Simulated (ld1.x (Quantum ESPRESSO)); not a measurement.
Building the TM potential for arsenic (PBE, scalar-relativistic).

| Property | Result |
| --- | --- |
| Element | arsenic |
| Generator | ld1.x (Quantum ESPRESSO) 7.5 |
| Type | norm-conserving Troullier–Martins (Kleinman–Bylander form) |
| Functional | PBE |
| Relativity | scalar-relativistic |
| Frozen core | [Ar] |
| Valence charge | 15 |
| Reference configuration | 3d10 4s2 4p3 |
| Partial waves | 4s (bound): rc 1.25 bohr; 4p (bound): rc 2.20 bohr; 3d (bound): rc 0.80 bohr |
| Local potential | all-electron potential smoothed inside 1.50 bohr (lloc = -2) |
| Core correction | none |

All-electron outer shells of the reference configuration (PBE, scalar-relativistic, ld1.x):

| shell | level (eV) | outermost node (bohr) | outermost maximum (bohr) |
| --- | --- | --- | --- |
| 3s | -190.31 | 0.25 | 0.52 |
| 3p | -133.68 | 0.22 | 0.52 |
| 3d | -40.65 | – | 0.47 |
| 4s | -14.49 | 0.73 | 1.61 |
| 4p | -5.19 | 0.78 | 2.00 |

(1) Estimate the cutoffs (Ry, on a coarse ladder) from which the occupation-weighted sum of valence levels, in a spherical-Bessel basis at the reference potential, stays within 10 and 1 mRy of its value at 400 Ry.

(2) Does the potential have ghost states?

(3) Which valence shell sets the plane-wave cutoff?

Answers

(1) over 300 Ry and over 300 Ry.

(2) No extra level below or beside the all-electron valence levels (s, p, d, f tested).

(3) 3d: its level needs over 300 Ry to come within 1 mRy, against 100 Ry for 4s.

Its largest configuration-test error is -508 meV (3d9 4s2 4p3). 1 of 7 tests not solved or not reliable.

The run behind this took 1.8 s (wall time) on one thread (processor not recorded).
